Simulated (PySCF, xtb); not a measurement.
oxalic acid anion (C₂H₂O₄), SMILES O=C(O)C(=O)O (connectivity only; charge and spin as stated), charge -1, multiplicity 2.

Geometry optimised at TPSSh-D3(BJ)/def2-SVPD. The multiplicity is an assumed one; other spin states were not compared. Other conformers were not sampled.

Computed with C-PCM-ωB97X/def2-SVPD run with PySCF.

The values are the electrostatic part of the solvation free energy, E(continuum) − E(gas) at the gas-phase geometry, in a cavity of scaled van der Waals radii (PySCF's table); cavitation and dispersion terms are not included.

Computed values in water (ε = 78.36), 1-octanol (ε = 9.86), dimethylsulfoxide (ε = 46.83):
| solvent | ε | ΔG(elec) (kcal/mol) |
|---|---|---|
| water | 78.36 | -64.9 |
| 1-octanol | 9.86 | -58.9 |
| dimethylsulfoxide | 46.83 | -64.3 |

For comparison, GFN2-xTB/ALPB(water) (xtb, at the GFN2-xTB geometry, all terms of that model) gives -69.3 kcal/mol.
